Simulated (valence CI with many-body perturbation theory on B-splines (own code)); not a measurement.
## Questions on Cm81+

Computed by relativistic CI+MBPT: five valence electrons over a frozen Dirac-Fock core [Ne], a basis of 9 s, 9 p, 8 d, 6 f, 3 g, 1 h functions for each j, with the one-electron correlation potential Σ1 (screened to all orders), the two-electron term Σ2, the three-electron term Σ3, Breit, model QED; selected single and double excitations, second order for the rest (own B-spline code, finite nucleus).

No measured spectrum was set against this ion. As an estimate, large intervals hold to a few tenths of a per cent, small ones and those within an open d or f shell to about a per cent. Among the levels kept, up to 620 cm⁻¹ of a level comes from second order outside the variational space, and about a tenth of that is noise between levels of different J, which matters for small intervals.

Levels are named by their leading jj configuration (3d3/2^4 stands for four electrons in 3d with j = 3/2), which in mixed levels can hold well under half, so a name can repeat and another be missing.

Rates and lifetimes use the calculated energies. Strong lines usually hold to 10 to 20 %, long lifetimes can be off by a factor of two.

What is the ground level?

(3s^2 3p1/2^2 3p3/2) J=3/2, composition 49 % 3s2 3p3 2P° + 28 % 3s2 3p3 2D° + 23 % 3s2 3p3 4S°, g = 1.317.

How well does LS coupling describe the low levels?

Among the lowest 20 levels the leading LS term, summed over configurations, holds 51 % on average. For single configurations the figures are 48 % in LS and 91 % in jj coupling. Terms mix most in the J = 3/2 level at 1595.1 eV, where the leading one holds 28 %.

Name the longest-lived excited levels whose lifetime is computed, and their main decay.

(3s^2 3p1/2 3p3/2 3d5/2) J=9/2 at 1873.3 eV lives 1.32 ns, mostly by E2 to (3s^2 3p1/2^2 3d5/2) J=5/2; (3s^2 3p1/2 3p3/2 3d3/2) J=7/2 at 1602.3 eV lives 176 ps, mostly by E1 to (3s^2 3p1/2 3p3/2^2) J=5/2.

What is the ionisation energy?

11272 eV; NIST lists 11270 ± 160 eV (theoretical).

Among levels below 2297.3 eV, which E1 lines absorb most strongly from the ground level?

to (3s^2 3p1/2 3p3/2 3d3/2) J=3/2 at 0.7411 nm, f = 0.586; to (3s^2 3p1/2 3p3/2 3d3/2) J=5/2 at 0.7524 nm, f = 0.407; to (3s^2 3p1/2 3p3/2 3d3/2) J=1/2 at 0.7436 nm, f = 0.196.

The run behind this took 5 min of wall time on one thread of Intel Xeon Platinum 8259CL (Skylake/Cascade Lake). The host was shared with other jobs.
